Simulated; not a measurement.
A set of 12 reactions (ligand exchange), with CCSD(T)/CBS values in kJ/mol:

| reaction | ΔE |
| --- | --- |
| `F[SiH](Cl)Cl` + `C[SeH]` → `C[Se][SiH](F)Cl` + HCl | 34.7 |
| `[NH2][AlH][C](=O)O[SiH3]` + `BO` → `B[O][AlH][NH2]` + `O=CO[SiH3]` | -134.9 |
| `C[SiH]1[CH2][GeH2]1` + H₂S → `S[SiH]1[CH2][GeH2]1` + CH₄ | -63.0 |
| `[SiH3][GeH2][B](Cl)Cl` + HI → `ClB(Cl)I` + `[SiH3][GeH3]` | -50.0 |
| `[NH2][SnH3]` + CH₃NH₂ → `C[NH][SnH3]` + NH₃ | -0.9 |
| `B[Si](O)(F)F` + CH₃OH → `CO[Si](O)(F)F` + BH₃ | -138.2 |
| `O[SiH](O)[SiH](Cl)Cl` + `O[SiH2]S` → `O[SiH2]S[SiH](Cl)Cl` + `O[SiH2]O` | -81.7 |
| `CSB(C)C` + H₂S → `CB(C)S` + CH₃SH | 5.2 |
| `C[C](=N)[AlH2]` + HBr → `[AlH2][Br]` + `CC=N` | -181.4 |
| `CC[SiH2]F` + HBr → `CC[SiH2]Br` + H–F | 33.0 |
| `[BH2][AlH][O][SiH3]` + `O[CH2][GeH3]` → `BO[CH2][GeH3]` + `[AlH2][O][SiH3]` | -182.2 |
| `[O]=[W]([OH])([OH])([F])[F]` + CH₃OH → `C[O][W](=[O])([OH])([OH])[F]` + H–F | -0.7 |

Calculated with an electronic-structure code (gas phase, PBE0-D4/def2-TZVP geometries, no zero-point term in ΔE). CCSD(T)/CBS adds triple-zeta CCSD(T) − MP2 to the extrapolated MP2 energy (def2 sets, frozen cores). This one scheme is used for every species. Functionals use def2-TZVPP. B3LYP here is the variant with VWN-RPA as its local correlation; programs differ in this. Elements past krypton have def2 core potentials. For Br, Ge, I, Se, Sn, W outer-core shells are correlated without core-valence functions, which leaves a few kJ/mol of doubt a bond. Scalar relativity is left out up to krypton. One conformer a species, not always the lowest.

Question: Give the mean, mean absolute and largest difference (level minus CCSD(T)/CBS, kJ/mol) for: r2SCAN-D4, PBE0-D4, B3LYP-D4, ωB97X-V, ωB97M-V, B2PLYP, r2SCAN, B3LYP, HF/def2-TZVPP, SCS-MP2/def2-TZVPP, CCSD/def2-TZVPP, HF/def2-QZVPP, HF/CBS(def2), MP2/CBS(def2). (An estimate is asked.)

Answer: the program gave:
| level | mean | mean absolute | largest |
| --- | --- | --- | --- |
| r2SCAN-D4 | 1.2 | 3.6 | 11.8 |
| PBE0-D4 | 2.8 | 4.4 | 13.0 |
| B3LYP-D4 | 2.0 | 3.8 | 9.0 |
| ωB97X-V | 3.6 | 3.9 | 15.0 |
| ωB97M-V | 2.0 | 3.6 | 13.4 |
| B2PLYP | 1.2 | 4.9 | 10.9 |
| r2SCAN | 1.4 | 4.5 | 13.6 |
| B3LYP | 4.3 | 7.2 | 16.7 |
| HF/def2-TZVPP | -0.7 | 13.1 | -28.3 |
| SCS-MP2/def2-TZVPP | -1.7 | 4.2 | -8.0 |
| CCSD/def2-TZVPP | 1.7 | 3.6 | 8.0 |
| HF/def2-QZVPP | -0.8 | 13.9 | -30.0 |
| HF/CBS(def2) | -0.8 | 14.0 | -30.2 |
| MP2/CBS(def2) | -5.3 | 5.5 | -12.9 |

The largest T1 diagnostic in the set is 0.021, for `[O]=[W]([OH])([OH])([F])[F]` (customary mark 0.02).

CCSD(T)/CBS is a level of theory with its own doubt, and the functionals carry their triple-zeta basis error, so these figures describe this set and don't rank the functionals.

Wall times of runs on species here (2 to 14 atoms): PBE0-D4/def2-TZVPP single point (44 runs), 0.15 to 7 s each on 2 to 4 threads, plus one NVIDIA H100 GPU for 4 of the runs; wB97X-V/def2-TZVPP single point (44 runs), 0.4 to 16 s each on 2 to 4 threads, plus one NVIDIA H100 GPU for 4 of the runs; CCSD(T)/def2-TZVPP single point (44 runs), 0.25 s to 8.2 min each on 2 to 4 threads, plus one NVIDIA H100 GPU for 5 of the runs; PBE0-D4/def2-TZVP vibrational analysis (36 runs), 1.2 s to 5.2 min each on 2 to 4 threads, plus one NVIDIA H100 GPU for one of the runs. They ran on various AMD EPYC, Arm Neoverse and Intel Xeon processors (where recorded). Some hosts and some GPUs were shared, and the program was a development build.
